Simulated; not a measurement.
Reactions of C2H5NO (`N=CCO`).

Isolated molecules relaxed with PBE0-D4/def2-TZVP; ΔE leaves out vibrations. CCSD(T)/CBS is the MP2 limit (def2-TZVPP, def2-QZVPP) plus CCSD(T) − MP2 in def2-TZVPP, frozen cores. This one scheme is used for every species. One conformer a species, not always the lowest.

Q: Order these by ΔE at CCSD(T)/CBS, lowest first. (An estimate is asked.)
A. `N=CCO` + `BN` → `BNCO` + `C=N`
B. `N=CCO` + HCl → `N=CCCl` + H₂O
C. `N=CCO` + H₂O → `N=CO` + CH₃OH
D. `N=CCO` + H₂ → `CC=N` + H₂O
E. `N=CCO` + `[OH][AlH][Cl]` → `O[CH2][Al]([OH])[Cl]` + `C=N`

A: D (-23.6 kcal/mol), B (-3.5 kcal/mol), C (+2.5 kcal/mol), E (+5.9 kcal/mol), A (+9.2 kcal/mol).

Largest T1 diagnostic: 0.014, for `N=CO`.

Wall-clock times of runs on species here: PBE0-D4/def2-TZVP vibrational analysis (12 runs), 0.15 s to 1.9 min each. They ran on 2 threads of Arm Neoverse V1 or Arm Neoverse V2 (where recorded). Some shared hosts; development build.
